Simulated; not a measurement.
An input meant for BH2(NMe2) (C2H8BN) (charge 0, singlet).

```yaml
crystal:
  periodic: [false, false, false]
  atoms:
    - {symbol: B, position_ang: [0.797367, 1.380954, 0.002382]}
    - {symbol: H, position_ang: [1.276343, 1.784918, -1.041529]}
    - {symbol: H, position_ang: [0.905792, 1.995292, 1.047938]}
    - {symbol: N, position_ang: [0.097356, 0.168034, 0.000354]}
    - {symbol: C, position_ang: [-0.513584, -0.403486, 1.191318]}
    - {symbol: C, position_ang: [-0.090799, -0.643488, -1.193092]}
    - {symbol: H, position_ang: [-1.611661, -0.530288, 1.057347]}
    - {symbol: H, position_ang: [-0.336806, 0.255333, 2.060485]}
    - {symbol: H, position_ang: [-0.092085, -1.409584, 1.414779]}
    - {symbol: H, position_ang: [0.395062, -0.160119, -2.059721]}
    - {symbol: H, position_ang: [0.345542, -1.659246, -1.060250]}
    - {symbol: H, position_ang: [-1.172527, -0.778322, -1.420030]}
basis:
  gaussian: {orbitals: def2-mTZVP}
total_charge: 3
magnetization: {spin_polarized: true, initial_magnetization: 1}
hamiltonian: {xc: {name: SPW92}}
scf: {lower_state_search: light}
output: {forces: true}
```

```sh
$ dft run in.yaml --threads 4 --pin off --events-out ev --progress --plain --max-ram 3916MiB
```

Output, abridged:

```
Functional definition: SPW92
1032 factors; their error is unknown
mean field evaluation 1: about -4202.9316 eV, gradient 1.2e2 eV
mean field evaluation 2: about -3543.9608 eV, gradient 2.7e2 eV
mean field evaluation 4: about -4198.2012 eV, gradient 1.1e2 eV
mean field evaluation 8: about -4280.9938 eV, gradient 7.7e0 eV
mean field evaluation 16: about -4281.3893 eV, gradient 3.0e-2 eV
mean field evaluation 32: about -4275.7817 eV, gradient 1.7e1 eV
mean field evaluation 64: about -4278.0236 eV, gradient 6.8e0 eV
mean field evaluation 96: about -4279.5854 eV, gradient 1.7e-1 eV
mean field -4281.38928442 eV, -157.3381541727 hartree, gradient 3.1e-5 eV, S^2 0.751561; 8 other end points of the search recorded, 0 dependent functions left out
reference -4281.38931982 eV, -157.3381554735 hartree; 15, 14 occupied and 85, 86 virtual orbitals, 1032 factors
Total energy: -4281.38931982 eV, -157.3381554735 hartree
Atom 0 at     0.797367     1.380954     0.002382 Å, force     0.489398     0.845765     0.001650 eV/Å
Atom 1 at     1.276343     1.784918    -1.041529 Å, force     1.154413     1.554399    -1.092252 eV/Å
Atom 2 at     0.905792     1.995292     1.047938 Å, force     0.766136     1.774822     1.097652 eV/Å
Atom 3 at     0.097356     0.168034     0.000354 Å, force    -4.611738    -7.977744    -0.014691 eV/Å
Atom 4 at    -0.513584    -0.403486     1.191318 Å, force     2.749704     4.310358    -1.062295 eV/Å
Atom 5 at    -0.090799    -0.643488    -1.193092 Å, force     2.378836     4.520948     1.082709 eV/Å
Atom 6 at    -1.611661    -0.530288     1.057347 Å, force    -1.542474    -0.829530    -0.057466 eV/Å
Atom 7 at    -0.336806     0.255333     2.060485 Å, force    -0.088942     0.132033     0.697206 eV/Å
Atom 8 at    -0.092085    -1.409584     1.414779 Å, force     0.003906    -1.723638     0.305923 eV/Å
Atom 9 at     0.395062    -0.160119    -2.059721 Å, force     0.156068    -0.007111    -0.697859 eV/Å
Atom 10 at     0.345542    -1.659246    -1.060250 Å, force     0.044206    -1.748234     0.054828 eV/Å
Atom 11 at    -1.172527    -0.778322    -1.420030 Å, force    -1.499512    -0.852068    -0.315405 eV/Å
Dipole moment:     0.131707     0.229448     0.000251 e Å
```

(1) What is wrong with this run?

## Answers

(1) The charge is far from what the species holds (3 typed, 0 meant). Self-consistency was reached. The result belongs to that input, not to the species as meant.

Timing: the calculation behind this (12 atoms in its input) needed 9.5 s on 4 threads of Intel Xeon at 2.5 GHz. The host was shared with other jobs. The program was a development build.
